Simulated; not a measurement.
Reactions of `O[SiH2]C(F)[TeH]`.

Program: an electronic-structure code. Geometries: PBE0-D4/def2-TZVP. ΔE: electronic, gas phase. CCSD(T)/CBS adds triple-zeta CCSD(T) − MP2 to the extrapolated MP2 energy (def2 sets, frozen cores). This one scheme is used for every species, atoms too. Functionals use def2-TZVPP. B3LYP here is the variant with VWN-RPA as its local correlation; programs differ in this. No spin–orbit coupling; open shells (•) take unrestricted orbitals. Spin–orbit coupling would lower the free atoms: a little for C, F, O, Si; strongly for Te. Elements past krypton have def2 core potentials. Bonds to Ge, Te are less sure, by a few kJ/mol each and by 10 to 20 or more in all where they break to atoms, as the def2 sets lack core-valence functions. Scalar relativity is left out up to krypton. Each species was taken in one conformer, which may not be the lowest.

```tsv
reaction	PBE0-D4 (eV)	B3LYP-D4 (eV)	r2SCAN-D4 (eV)	CCSD(T)/CBS(def2) (eV)
`O[SiH2]C(F)[TeH]` → `OC(F)[TeH]` + `[SiH2]`	3.80	3.70	3.92	3.85
`O[SiH2]C(F)[TeH]` + `[SH][GeH3]` → `O[SiH2][S][GeH3]` + `FC[TeH]`	-0.83	-0.79	-0.82	-0.80
`O[SiH2]C(F)[TeH]` + `N[Si](O)(Cl)Cl` → `O[SiH2]N[Si](O)(Cl)Cl` + `FC[TeH]`	-0.82	-0.87	-0.84	-0.84
`O[SiH2]C(F)[TeH]` + `C=NCF` → `C=NC[TeH]` + `O[SiH2]C(F)F`	0.03	0.03	0.03	0.05
`O[SiH2]C(F)[TeH]` → C• + F• + 5 H• + O• + Si• + Te•	33.99	34.12	34.25	34.49
`O[SiH2]C(F)[TeH]` → `C[Si](O)(F)[TeH]`	-3.78	-3.72	-3.83	-3.82
```

Largest T1 diagnostic: 0.014, for `[SiH2]`.

Wall-clock times of runs on species here (3 to 12 atoms): PBE0-D4/def2-TZVPP single point (12 runs), 0.25 to 4.6 s each on 2 to 4 threads, plus one NVIDIA H100 GPU for one of the runs; PBE0-D4/def2-TZVP vibrational analysis (5 runs), 0.9 to 68 s each on 2 threads. They ran on various AMD EPYC, Arm Neoverse and Intel Xeon processors (where recorded). Some hosts and some GPUs were shared, so the times are rough. The program was a development build.
